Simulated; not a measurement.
A set of 12 reactions (group exchange), with CCSD(T)/CBS values in kJ/mol:

```tsv
reaction	ΔE
`O=C1C[SiH]1[SiH2]O` + `OBF` → `O[SiH2]B(O)F` + `O=C1C[SiH2]1`	36.8
`O[SiH2][AlH][SiH3]` + `C=NC(=N)S` → `C=N[SiH2][AlH][SiH3]` + `N=C(O)S`	42.2
`O[SiH2]OC[SiH3]` + `F/C=C(\F)Br` → `F/C(Br)=C\[SiH3]` + `O[SiH2]OCF`	-88.9
`B[CH]([GaH2])CO` + `BO` → `OBCO` + `B[CH2][GaH2]`	10.2
`FBN[CH2][SnH3]` + `NO` → `[NH2][SnH3]` + `OCNBF`	-184.0
`FBN[CH2][SnH3]` + `[SnH4]` → `[SnH3][CH2][SnH3]` + `NBF`	-80.9
`C[SiH](N)NC#N` + `[CH3][SnH3]` → `[CH3][SnH2][C]#N` + `C[SiH](N)N`	-71.9
`COBCCl` + `C=[CH][AlH2]` → `[AlH2][BH]CCl` + `C=COC`	226.5
`N=C(N)BF` + `NN([SiH3])[SiH3]` → `FBN([SiH3])[SiH3]` + `N=C(N)N`	-282.0
`[OH][GeH]([OH])[F]` + CH₃NH₂ → `N[CH2][GeH]([OH])[F]` + H₂O	56.7
`O[CH2][AlH][Cl]` + `C[SiH2]C=N` → `C[SiH2][AlH][CH2]O` + `N=CCl`	197.6
`B[SiH](C)C` + `C=C1CC1` → `BC=C1CC1` + `C[SiH2]C`	-61.2
```

Isolated molecules relaxed with PBE0-D4/def2-TZVP; ΔE leaves out vibrations. CCSD(T)/CBS adds triple-zeta CCSD(T) − MP2 to the extrapolated MP2 energy (def2 sets, frozen cores). This one scheme is used for every species. Double bonds are as drawn, so ΔE can hold a change between cis and trans. Functionals use def2-TZVPP. B3LYP here is the variant with VWN-RPA as its local correlation; programs differ in this. Elements past krypton have def2 core potentials. For Br, Ga, Ge, Sn outer-core shells are correlated without core-valence functions, which leaves a few kJ/mol of doubt a bond. Scalar relativity is left out up to krypton. Each species was taken in one conformer, which may not be the lowest. Close contacts that the SMILES don't draw, and that count in the energies: O···Ga 2.13 Å in `B[CH]([GaH2])CO`; Cl···B 2.18 Å in `[AlH2][BH]CCl`.

Task: Give the mean, mean absolute and largest difference (level minus CCSD(T)/CBS, kJ/mol) for: r2SCAN-D4, B3LYP-D4, B2PLYP, PBE, r2SCAN, PBE0, MP2/def2-TZVPP, CCSD/def2-TZVPP, CCSD(T)/def2-TZVPP, HF/def2-QZVPP, MP2/def2-QZVPP, SCS-MP2/def2-QZVPP, HF/CBS(def2), CCSD/CBS(def2). (An estimate is asked.)

Result: the program gave:
```tsv
level	mean	mean absolute	largest
r2SCAN-D4	0.7	7.8	25.0
B3LYP-D4	2.9	7.7	22.9
B2PLYP	1.2	5.4	12.3
PBE	1.0	13.6	29.4
r2SCAN	0.5	7.7	24.3
PBE0	-0.1	9.5	26.5
MP2/def2-TZVPP	-0.9	5.0	-8.9
CCSD/def2-TZVPP	1.0	3.1	7.2
CCSD(T)/def2-TZVPP	1.1	2.7	6.0
HF/def2-QZVPP	0.0	14.4	28.4
MP2/def2-QZVPP	-1.6	5.1	-8.8
SCS-MP2/def2-QZVPP	0.1	4.1	8.3
HF/CBS(def2)	0.0	14.4	28.5
CCSD/CBS(def2)	-0.2	2.1	5.2
```

The largest T1 diagnostic in the set is 0.017, for `O=C1C[SiH2]1` (customary mark 0.02).

CCSD(T)/CBS is a level of theory with its own doubt, and the functionals carry their triple-zeta basis error, so these figures describe this set and don't rank the functionals.

Wall times of runs on species here (3 to 14 atoms): PBE0-D4/def2-TZVPP single point (47 runs), 0.2 to 9.5 s each on 2 to 4 threads, plus one NVIDIA H100 GPU for one of the runs; r2SCAN-D4/def2-TZVPP single point (47 runs), 0.45 to 11 s each on 2 to 4 threads, plus one NVIDIA H100 GPU for one of the runs; PBE0-D4/def2-TZVP relaxation (47 runs), 0.8 s to 4 min each on 2 to 4 threads, plus one NVIDIA H100 GPU for one of the runs; PBE0-D4/def2-TZVP vibrational analysis (33 runs), 0.8 s to 6.9 min each on 2 to 4 threads. They ran on various AMD EPYC, Arm Neoverse and Intel Xeon processors (where recorded). Some hosts and some GPUs were shared, and the program was a development build.
